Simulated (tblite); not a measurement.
Compound: C4H7F2Si (doublet state).
Z-matrix (Å and degrees, GFN2-xTB geometry), rows numbered from 1:
```
C 
C   1  1.3268
Si  2  1.8934  1  123.51
C   2  1.5214  1  119.45  3  -175.91
C   4  1.4812  2  108.84  1    89.31
F   5  1.3444  4  118.07  2    69.55
F   5  1.3436  4  118.08  2   -64.55
H   1  1.0802  2  122.72  3   177.22
H   1  1.0769  2  121.38  3    -2.86
H   3  1.4610  2  109.94  1  -106.23
H   3  1.4668  2  106.87  1   134.18
H   3  1.4624  2  107.82  1    14.89
H   4  1.0916  2  110.59  1   -29.47
H   4  1.0896  2  110.96  1  -151.45
```

Calculated harmonic vibrations of the isolated species, GFN2-xTB (tblite), most abundant isotopes, no scaling. Errors from tens to a few hundred cm⁻¹ against measured bands are possible. Modes of hydrogen on silicon can be 10 to 20 % off. One conformer, not necessarily the lowest. Open shells enter through the occupations alone, without spin polarisation, and single modes of such species can be off by tens of per cent.

Harmonic wavenumbers (cm⁻¹): 27.6, 61.0, 95.2, 118.1, 238.5, 314.0, 339.4, 384.6, 451.6, 484.4, 551.3, 595.3, 642.4, 717.8, 768.0, 781.1, 791.1, 854.6, 909.2, 916.0, 943.1, 1067.7, 1163.7, 1216.5, 1244.8, 1257.9, 1409.1, 1436.7, 1654.8, 2238.5, 2274.2, 2292.0, 2980.8, 3004.1, 3070.8, 3112.5.

A = 3066, B = 1530, C = 1200 MHz; mass 121.029 u (most abundant isotopes); point group C1, symmetry number 1; spin multiplicity 2.

Question: Zero-point energy?

Answer: ½Σν̃ = 20204 cm⁻¹ = 57.77 kcal/mol.

Question: What is S at 500 K and 1 bar for an ideal gas of classical rigid rotors and harmonic oscillators?

Answer: Translation 42.88, rotation 29.98, vibration 44.12, spin (R ln 2) 1.38: S = 118.4 cal/(mol K).

Question: And Cp and H(500 K) − H(0)?

Answer: Cp = 47.49 cal/(mol K), of which vibrations give 39.54 (their classical limit is 36 R = 71.5); H(500 K) − H(0) = 14.74 kcal/mol without the zero-point energy, 10.77 from vibrations.

Question: Blend soft modes into free rotors: weight 1/[1 + (100 cm⁻¹/ν̃)⁴] for the oscillator and the rest for a rotor with moment μB/(μ + B), μ = h/(8π²ν), B = 10⁻⁴⁴ kg m². What vibrational entropy results?

Answer: 39.41 cal/(mol K) in place of 44.12, which changes −T·S at 500 K by +2.35 kcal/mol.

Question: How do the functions run with temperature in this model?

Answer: 
```csv
T (K),S (cal/(mol K)),Cp (cal/(mol K)),H − H(0) (kcal/mol),G − H(0) (kcal/mol),ln q(vib)
50,60.4,13.4,0.53,-2.49,0.89
100,70.9,17.2,1.30,-5.79,2.21
298.15,97.3,34.2,6.39,-22.61,6.87
373.15,105.6,39.9,9.18,-30.22,8.56
750,139.7,57.5,27.97,-76.78,16.54
1000,157.1,63.7,43.18,-113.95,21.21
```

q(vib) and H(0) count from the zero-point level.

Hindered rotation and anharmonicity are outside this model. Other conformers, if any are populated, would add a mixing term that is left out. The structure is chiral; the term R ln 2 for an equal mix with its mirror image is left out.

On Arm Neoverse V2, one thread, no GPU, shared host, this took 0.31 s. This covers the Hessian and the dipole derivatives.
